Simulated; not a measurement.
All-electron atom: Pa88+ in [He] 2s1. Method: Dirac Kohn-Sham, relativistic LDA (MacDonald-Vosko exchange, VWN5 correlation), spin-unpolarised, spherical densities, finite nucleus; Fermi nuclear charge, rms radius 5.6995 fm; computed with a radial shooting solver on a logarithmic mesh with Libxc functionals.

Normalised radial functions P(r) = r R(r) (large component), r in bohr:

| r | 1s1/2 | 2s1/2 | 2p3/2 |
|---|---|---|---|
| 0.001535 | 3.6174 | 1.5048 | 0.0492 |
| 0.001676 | 3.8157 | 1.5821 | 0.0577 |
| 0.001845 | 4.0389 | 1.6680 | 0.0686 |
| 0.002031 | 4.2685 | 1.7548 | 0.0816 |
| 0.002218 | 4.4837 | 1.8346 | 0.0955 |
| 0.002442 | 4.7224 | 1.9209 | 0.1133 |
| 0.002688 | 4.9637 | 2.0055 | 0.1344 |
| 0.002935 | 5.1855 | 2.0804 | 0.1569 |
| 0.00323 | 5.4260 | 2.1577 | 0.1856 |
| 0.003528 | 5.6429 | 2.2230 | 0.2162 |
| 0.003883 | 5.8728 | 2.2864 | 0.2550 |
| 0.004274 | 6.0924 | 2.3391 | 0.3003 |
| 0.004668 | 6.2813 | 2.3760 | 0.3484 |
| 0.005138 | 6.4700 | 2.4008 | 0.4089 |
| 0.00561 | 6.6231 | 2.4069 | 0.4726 |
| 0.006176 | 6.7639 | 2.3920 | 0.5523 |
| 0.006798 | 6.8725 | 2.3511 | 0.6438 |
| 0.007423 | 6.9391 | 2.2875 | 0.7392 |
| 0.008171 | 6.9713 | 2.1859 | 0.8568 |
| 0.008995 | 6.9563 | 2.0470 | 0.9899 |
| 0.009822 | 6.8974 | 1.8838 | 1.1263 |
| 0.01081 | 6.7805 | 1.6638 | 1.2917 |
| 0.01181 | 6.6228 | 1.4214 | 1.4588 |
| 0.013 | 6.3947 | 1.1113 | 1.6581 |
| 0.01431 | 6.1083 | 0.7533 | 1.8746 |
| 0.01562 | 5.7965 | 0.3843 | 2.0871 |
| 0.0172 | 5.4069 | -0.0595 | 2.3320 |
| 0.01893 | 4.9721 | -0.5406 | 2.5874 |
| 0.02067 | 4.5414 | -1.0072 | 2.8267 |
| 0.02275 | 4.0470 | -1.5333 | 3.0878 |
| 0.02484 | 3.5815 | -2.0196 | 3.3209 |
| 0.02735 | 3.0732 | -2.5388 | 3.5605 |
| 0.0301 | 2.5780 | -3.0275 | 3.7748 |
| 0.03287 | 2.1471 | -3.4312 | 3.9397 |
| 0.03618 | 1.7134 | -3.8040 | 4.0749 |
| 0.03951 | 1.3571 | -4.0673 | 4.1486 |
| 0.04349 | 1.0198 | -4.2532 | 4.1654 |
| 0.04788 | 0.7393 | -4.3211 | 4.1084 |
| 0.05228 | 0.5317 | -4.2744 | 3.9877 |
| 0.05755 | 0.3560 | -4.1061 | 3.7815 |
| 0.06335 | 0.2272 | -3.8249 | 3.5024 |
| 0.06917 | 0.1438 | -3.4836 | 3.1913 |
| 0.07614 | 0.0827 | -3.0437 | 2.8059 |
| 0.08315 | 0.0471 | -2.6040 | 2.4264 |
| 0.09153 | 0.0238 | -2.1147 | 2.0040 |
| 0.1007 | 0.0112 | -1.6455 | 1.5942 |
| 0.11 | 0.0052 | -1.2552 | 1.2467 |
| 0.1211 | 0.0021 | -0.8902 | 0.9130 |
| 0.1333 | 0.0007 | -0.5976 | 0.6363 |
| 0.1456 | 0.0003 | -0.3935 | 0.4356 |
| 0.1602 | 0.0001 | -0.2343 | 0.2721 |
| 0.175 | 0.0000 | -0.1368 | 0.1669 |
| 0.1926 | 0.0000 | -0.0706 | 0.0914 |

1s1/2: eigenvalue -124744 eV, 0 radial nodes, <r> = 0.0139 bohr, 90 % of the charge inside 0.0257 bohr. 2s1/2: eigenvalue -31727 eV, 1 radial node at r = 0.0170 bohr, <r> = 0.0554 bohr, 90 % of the charge inside 0.0872 bohr. 2p3/2 (empty): eigenvalue -27508 eV, 0 radial nodes, <r> = 0.0537 bohr, 90 % of the charge inside 0.0866 bohr.

The run behind this took 0.02 s on one thread (processor not recorded).
